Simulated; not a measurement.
Compare A (`CN(C)c1ccccc1`) with its isomer B (`CCNc1ccccc1`).

Computed with an electronic-structure code on PBE0-D4/def2-TZVP structures; ΔE is electronic, products minus reactants. CCSD(T)/CBS is the MP2 limit (def2-TZVPP, def2-QZVPP) plus CCSD(T) − MP2 in def2-TZVPP, frozen cores. DFT in def2-TZVPP. B3LYP here is the variant with VWN-RPA as its local correlation; programs differ in this. One conformer a species, not always the lowest.

(1) Which isomer does CCSD(T)/CBS put lower? Give the gap. (An estimate is asked.)

(2) Give E(B) − E(A) in kJ/mol with r2SCAN-D4, PBE-D4, BLYP-D4, B3LYP-D4, B2PLYP, PBE0-D4, CCSD(T)/def2-TZVPP. (Best estimate.)

Largest T1 diagnostic: 0.011.

Results:

(1) Computed: B, by 36.9 kJ/mol.

(2) Computed: r2SCAN-D4 -36.6, PBE-D4 -33.4, BLYP-D4 -31.3, B3LYP-D4 -33.7, B2PLYP -36.8, PBE0-D4 -35.5, CCSD(T)/def2-TZVPP -35.2. None reverses the order clearly.

At CCSD(T), def2-SVP lies +5.7 kJ/mol from the extrapolated value and def2-TZVPP +1.7 kJ/mol. Leaving LDA and LC-ωPBE aside and taking each functional with its dispersion term where it has one, the values, not all of them listed here, spread over 6.5 kJ/mol, from B97M-V to revPBE-D4. LDA lies +7.7 kJ/mol from PBE without D4.

Wall-clock times of runs on species here (20 atoms): CCSD(T)/def2-SVP single point (2 runs), 2.7 to 2.9 s each; CCSD(T)/def2-TZVPP single point (2 runs), 20 to 38 s each. They ran on one NVIDIA H100 GPU, with 2 threads of AMD EPYC 7R13. The hosts and some GPUs were shared with other jobs. The program was a development build.
